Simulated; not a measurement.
Species: Fm I. Configuration: [Rn] 5f12 7s2. All-electron calculation, scalar-relativistic Kohn-Sham, r2SCAN, spin-unpolarised, spherical densities, finite nucleus; meta-GGA in the generalised Kohn-Sham scheme; Fermi nuclear charge, rms radius 5.89 fm (estimated from 0.836 A^(1/3) + 0.57 fm). Program: a radial shooting solver on a logarithmic mesh with Libxc functionals.

Normalised radial functions P(r) = r R(r), r in bohr:

r,6p
0.0008349,0.0023
0.001078,0.0034
0.001404,0.0051
0.001814,0.0076
0.002343,0.0113
0.003027,0.0167
0.00391,0.0245
0.005051,0.0355
0.006524,0.0507
0.008428,0.0709
0.01097,0.0972
0.01418,0.1264
0.01831,0.1546
0.02365,0.1725
0.03056,0.1658
0.03947,0.1178
0.05099,0.0200
0.06586,-0.1111
0.08576,-0.2210
0.1108,-0.2155
0.1431,-0.0489
0.1848,0.2035
0.2388,0.3301
0.3084,0.1509
0.3984,-0.2425
0.5147,-0.4837
0.6702,-0.2597
0.8657,0.2981
1.118,0.7860
1.445,0.9270
1.866,0.7458
2.41,0.4432
3.114,0.1963
4.022,0.0655
5.237,0.0149
6.765,0.0023
8.739,0.0002
11.29,0.0000

6p: eigenvalue -25.853 eV, 4 radial nodes at r = 0.0532, 0.151, 0.342, 0.761 bohr, <r> = 1.61 bohr, 90 % of the charge inside 2.34 bohr.

Timing: the calculation behind this needed 0.32 s of wall time on one thread (processor not recorded).
